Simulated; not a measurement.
Ideal-gas functions of CH$_{4}$BGaO (`[GaH2][CH]1BO1`) at 500 K and 1 bar, from a frequency run at PBE0-D4/def2-TZVP.

Molar mass 112.58 g/mol, point group C1 (symmetry number 1), electronic degeneracy 1, moments of inertia 26.441, 204.973, 209.056 u Å². Harmonic wavenumbers (cm⁻¹, unscaled): 167, 187, 209, 433, 586, 603, 685, 738, 778, 883, 979, 1072, 1218, 1451, 1973, 1984, 2744, 3105.

Use S(trans) = R[1.5 ln M + 2.5 ln T − 1.1517]; rotational temperatures θ = 24.2544 K / I; S(rot) = R[ln(√π/σ · √(T³/θAθBθC)) + 1.5]; for each mode x = 1.438777 ν̃/T, S = R[x/(eˣ − 1) − ln(1 − e⁻ˣ)] and H = RT x/(eˣ − 1); 1 cm⁻¹ = 0.0119627 kJ/mol; R = 8.31446 J/(mol·K).

Task: By hand: the entropy, in J/(mol·K).

Result: Translation 178.5. Rotation: θ = 0.9173, 0.1183, 0.116 K, giving 112.9. Vibration, mode by mode: 14.49, 13.57, 12.67, 7.00, 4.89, 4.70, 3.90, 3.46, 3.16, 2.49, 2.00, 1.62, 1.16, 0.67, 0.19, 0.19, 0.03, 0.01, in all 76.2. Electronic 0.0. Sum 367.6 J/(mol·K).

Task: By hand: H − E and G − E in kJ/mol, counted from the electronic energy.

Result: Zero-point energy ½ × 19795 × 0.0119627 = 118.4; thermal vibration 21.4; translation, rotation and pV give 4 RT = 16.6. H − E = 156.4 kJ/mol, and G − E = 156.4 − 500 × 367.6/1000 = -27.4 kJ/mol.

Vibration gives 21 % of the entropy. The sum counts one conformer and one mirror image; others add a mixing term.

Wall-clock times of runs on this molecule (8 atoms): PBE0-D4/def2-TZVP relaxation, 65 s; PBE0-D4/def2-TZVP vibrational analysis, 1.7 min. They ran on 2 threads of Intel Xeon Platinum 8488C. The hosts were shared with other jobs. The program was a development build.
